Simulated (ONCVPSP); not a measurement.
Cf, ONCV: configuration errors across variants

ONCVPSP 4.0.1 input, shortened (lines: element, Z, core and valence counts, functional; n l f; lmax; l rc ep ncon nbas qcut; lloc lpopt rc5 dvloc0; l nproj debl; icmod fcfact rcfact), LDA (Perdew-Wang 92), fully relativistic:

```
  Cf 98.00   13    3  -001012      upf
    1    0    2.00
    2    0    2.00
    2    1    6.00
    3    0    2.00
    3    1    6.00
    3    2   10.00
    4    0    2.00
    4    1    6.00
    4    2   10.00
    4    3   14.00
    5    0    2.00
    5    1    6.00
    5    2   10.00
    5    3   10.00
    6    0    2.00
    6    1    6.00
    3
    0    1.85    0.00    4    8    5.80
    1    1.60    0.00    4    9    5.60
    2    1.90    0.29    3    7    5.50
    3    1.55    0.00    4    9   10.20
    4    5    1.00    6.00
    0    3    1.90
    1    1    4.00
    2    1    3.30
    3    2    2.50
    3    3.25    1.75
```

Open shells are filled in proportion to 2j + 1.

In the s channel the program set the typed energies aside and used -2.597, 0.250, 2.150 Ha. In the d channel the program set the typed energies aside and used 0.050 Ha (j = l + 1/2; the other j can differ).

All-electron excitation energies from the reference (eV): (1) 5f10 6s2 6p6 7s2 -19.483; (2) 5f10 6s2 6p6 7s1 -12.607; (3) 5f9 6s2 6p6 25.452.

1 further variants failed, have other tests or too few solved ones, and are left out.

A true bound ghost makes a file unfit for plane-wave use even where its test errors are small: the radial tests pick states by their node count and pass the ghost by.

Errors AE − PS in meV (a dash: test not solved or not reliable):

```csv
change,(1),(2),(3),bound ghosts,GHOST(+) flags above zero
base,-2.5,-0.9,-41,"s, p3/2, p1/2","d5/2, d3/2"
"local potential polynomial inside 1.00 bohr (lpopt 5, dvloc0 -2 Ha)",-2.4,-0.9,-5.8,"s, p3/2, d5/2, f7/2, p1/2, d3/2","s, f5/2"
d: rc 2.4,-2.5,-0.9,-41,"s, p3/2, p1/2","d5/2, d3/2"
```

Question: Give the same row for: core correction Teter function, fcfact 3.7, rcfact 1.75.

Answer: -2.9, -1.1, -43; bound ghosts: s, p3/2, p1/2; GHOST(+) flags above zero: d5/2, d3/2.

Cost: 4 timed runs behind this took 11 to 12 s of wall time each, on one thread (processor not recorded).
